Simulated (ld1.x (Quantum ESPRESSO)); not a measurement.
## LDA (PZ) TM semilocal dataset for H (Z = 1), scalar-relativistic all-electron reference.

ld1.x (Quantum ESPRESSO) 7.5 was run on this input:

```
&input
   title='H', zed=1., rel=1, dft='PZ', iswitch=3,
   config='1s1 2p-2',
   nld=2, rlderiv=1.55, eminld=-2.0, emaxld=5.0, deld=0.02
 /
 &inputp
   pseudotype=1, tm=.true., lloc=1,
   nlcc=.false.,
   file_pseudopw='H.pp', file_wfcaegen='ae.wfc', file_wfcncgen='nc.wfc'
 /
2
1S  1  0   1.00   0.00  1.40  1.40  0.0
2P  2  1  -2.00   0.15  1.10  1.10  0.0
 &test
   configts(1)='1s1'
 /
```

Command:

```bash
ld1.x < H.in > H.out
```

Resulting log (shortened: banner, matrices, multipoles, cross overlaps and the repeated all-electron block are left out):

```
Program LD1 v.7.5
     --------------------------- All-electron run ----------------------------

     H
     scalar relativistic calculation

     atomic number is  1.00
     dft =PZ   lsd =0 sic =0 latt =0  beta=0.20 tr2=1.0E-14
     Exchange-correlation= PZ
                           (   1   1   0   0   0   0   0)
     mesh = 929 r(mesh) =  99.48432 a.u. xmin = -7.00 dx = 0.01250
     1 Ry =  13.60569312 eV, c = 137.03599908

     n l     nl                  e(Ry)          e(Ha)          e(eV)
     1 0     1S 1( 1.00)        -0.4673        -0.2337        -6.3583

     final scf error:  5.8E-15 reached in  16 iterations

     Etot =      -0.891795 Ry,      -0.445897 Ha,     -12.133489 eV

     Ekin =       0.849687 Ry,       0.424844 Ha,      11.560585 eV
     Encl =      -1.841622 Ry,      -0.920811 Ha,     -25.056546 eV
     Eh   =       0.565570 Ry,       0.282785 Ha,       7.694965 eV
     Exc  =      -0.465430 Ry,      -0.232715 Ha,      -6.332492 eV

     normalization and overlap integrals

     s(1S/1S) =  1.000000  <r> =   1.6733  <r2> =    3.8158  r(max) =   1.0513

     ------------------------ End of All-electron run ------------------------

     --------------------- Generating NC pseudopotential ---------------------

      Generating local pot.: lloc=1, matching radius rcloc =   1.1000

      Wfc   1S  rcut= 1.384  Using Troullier-Martins method

     ------------------- End of pseudopotential generation -------------------

     Computing logarithmic derivative in   1.55857
     Computing logarithmic derivative in   1.55857
     Computing the partial wave expansion
     R is outside the sphere for l=    0 j= 0.00
       no projector for channel:   1

     ---------------------- Testing the pseudopotential ----------------------

     H
     scalar relativistic calculation

     atomic number is  1.00   valence charge is  1.00
     dft =PZ   lsd =0 sic =0 latt =0  beta=0.20 tr2=1.0E-14
     mesh = 929 r(mesh) =  99.48432 xmin = -7.00 dx = 0.01250

     n l     nl             e AE (Ry)        e PS (Ry)    De AE-PS (Ry)
     1 0     1S   1( 1.00)       -0.46733       -0.46733        0.00000

     eps = 3.5E-15  iter =  3

     Etot =      -0.891795 Ry,      -0.445897 Ha,     -12.133489 eV
     Etotps =    -0.890665 Ry,      -0.445333 Ha,     -12.118120 eV

     Ekin =       0.816423 Ry,       0.408211 Ha,      11.107999 eV
     Encl =      -1.705304 Ry,      -0.852652 Ha,     -23.201843 eV
     Ehrt =       0.563838 Ry,       0.281919 Ha,       7.671409 eV
     Ecxc =      -0.463546 Ry,      -0.231773 Ha,      -6.306861 eV
     Epseu=      -0.102077 Ry,      -0.051038 Ha,      -1.388824 eV

     ---------------------- End of pseudopotential test ----------------------
```

Generation and configuration tests took about 0.19 s on one core of a shared server CPU.

Transferability test of the new file with ld1.x, input:

```
&input
   title='H', zed=1., rel=1, dft='PZ', iswitch=2,
   config='1s1 2p-2'
 /
 &test
   file_pseudo='H.pp', nconf=4,
   configts(1)='1s1',
   configts(2)='1s0.5',
   configts(3)='1s1', lsdts(3)=1,
   configts(4)='1s0.5', lsdts(4)=1
 /
```

```bash
ld1.x < H.test.in > H.test.out
```

Pseudopotential blocks of its output, shortened (energy terms left out):

```
     ---------------------- Testing the pseudopotential ----------------------

     n l     nl             e AE (Ry)        e PS (Ry)    De AE-PS (Ry)
     1 0     1S   1( 1.00)       -0.46733       -0.46733        0.00000

     eps = 5.4E-16  iter =  6

     Etot =      -0.891795 Ry,      -0.445897 Ha,     -12.133489 eV
     Etotps =    -0.890665 Ry,      -0.445333 Ha,     -12.118120 eV

     ---------------------- End of pseudopotential test ----------------------

          ---------------------- Testing the pseudopotential ----------------------

     n l     nl             e AE (Ry)        e PS (Ry)    De AE-PS (Ry)
     1 0     1S   1( 0.50)       -0.90669       -0.90577       -0.00092

     eps = 3.1E-15  iter =  8

     Etot =      -0.550411 Ry,      -0.275205 Ha,      -7.488722 eV
     Etotps =    -0.549441 Ry,      -0.274721 Ha,      -7.475531 eV
     dEtot_ae =       0.341384 Ry
     dEtot_ps =       0.341224 Ry,   Delta E=       0.000160 Ry

     ---------------------- End of pseudopotential test ----------------------

          ---------------------- Testing the pseudopotential ----------------------

     n l     nl             e AE (Ry)        e PS (Ry)    De AE-PS (Ry)
     1 0     1S   1( 1.00)       -0.53831       -0.53822       -0.00009
     1 0     1S   2( 0.00)       -0.16664       -0.16793        0.00128

     eps = 1.5E-15  iter =  8

     Etot =      -0.957710 Ry,      -0.478855 Ha,     -13.030310 eV
     Etotps =    -0.956085 Ry,      -0.478043 Ha,     -13.008206 eV
     dEtot_ae =      -0.065915 Ry
     dEtot_ps =      -0.065420 Ry,   Delta E=      -0.000495 Ry

     ---------------------- End of pseudopotential test ----------------------

          ---------------------- Testing the pseudopotential ----------------------

     n l     nl             e AE (Ry)        e PS (Ry)    De AE-PS (Ry)
     1 0     1S   1( 0.50)       -0.98125       -0.97973       -0.00152
     1 0     1S   2( 0.00)       -0.63617       -0.63774        0.00157

     eps = 8.5E-15  iter =  9

     Etot =      -0.578861 Ry,      -0.289430 Ha,      -7.875804 eV
     Etotps =    -0.577560 Ry,      -0.288780 Ha,      -7.858109 eV
     dEtot_ae =       0.312934 Ry
     dEtot_ps =       0.313105 Ry,   Delta E=      -0.000171 Ry

     ---------------------- End of pseudopotential test ----------------------
```
